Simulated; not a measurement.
```yaml
crystal:
  periodic: [false, false, false]
  atoms:
    - {symbol: C, position_ang: [-2.764878, 1.882687, -0.611383]}
    - {symbol: C, position_ang: [-2.405270, 0.487574, -0.173158]}
    - {symbol: C, position_ang: [-3.414256, -0.451815, 0.111086]}
    - {symbol: C, position_ang: [-3.098724, -1.761552, 0.524447]}
    - {symbol: C, position_ang: [-1.757998, -2.147383, 0.655009]}
    - {symbol: C, position_ang: [-0.694704, -1.238382, 0.382075]}
    - {symbol: C, position_ang: [0.671994, -1.603674, 0.506400]}
    - {symbol: C, position_ang: [1.738168, -0.709323, 0.236038]}
    - {symbol: C, position_ang: [3.113589, -1.069973, 0.360541]}
    - {symbol: C, position_ang: [4.142799, -0.157368, 0.086243]}
    - {symbol: C, position_ang: [3.829183, 1.154583, -0.328590]}
    - {symbol: C, position_ang: [2.487084, 1.543825, -0.460887]}
    - {symbol: C, position_ang: [1.414164, 0.645743, -0.188485]}
    - {symbol: C, position_ang: [0.046511, 1.011845, -0.315690]}
    - {symbol: C, position_ang: [-1.022056, 0.116392, -0.045690]}
    - {symbol: H, position_ang: [-2.359768, 2.658306, 0.079210]}
    - {symbol: H, position_ang: [-3.865063, 2.019044, -0.662742]}
    - {symbol: H, position_ang: [-2.346287, 2.129235, -1.614682]}
    - {symbol: H, position_ang: [-4.470399, -0.147563, 0.006653]}
    - {symbol: H, position_ang: [-3.906789, -2.480074, 0.741611]}
    - {symbol: H, position_ang: [-1.500671, -3.171164, 0.976027]}
    - {symbol: H, position_ang: [0.913946, -2.631528, 0.828974]}
    - {symbol: H, position_ang: [3.355459, -2.096934, 0.684109]}
    - {symbol: H, position_ang: [5.196378, -0.466862, 0.191212]}
    - {symbol: H, position_ang: [4.636464, 1.874102, -0.545686]}
    - {symbol: H, position_ang: [2.237867, 2.569449, -0.783458]}
    - {symbol: H, position_ang: [-0.176728, 2.040791, -0.639202]}
basis:
  gaussian: {orbitals: def2-TZVP, initial_orbitals: start.molden}
total_charge: -1
magnetization: {spin_polarized: true, initial_magnetization: 1}
hamiltonian: {xc: pbe0, dispersion: d4}
scf: {omitted_lower_state_checks: [starts]}
output: {orbitals: {seedname: orbitals}}
```

The file start.molden holds the orbitals of an earlier run on this structure, at another level or in another basis.

```sh
$ dft run in.yaml --threads 4 --pin off --events-out ev --progress --plain --max-ram 6963MiB
```

Task: Does this run fit into the memory that it is given?

Result: No. It has 537 basis functions, and the program plans for 9 GiB where 7 GiB are given.

The PBE0-D4/def2-TZVP single point behind this (27 atoms in its input) lasted 30 s of wall time on 4 threads of Intel Xeon at 2.5 GHz. The host was shared with other jobs. The program was a development build.
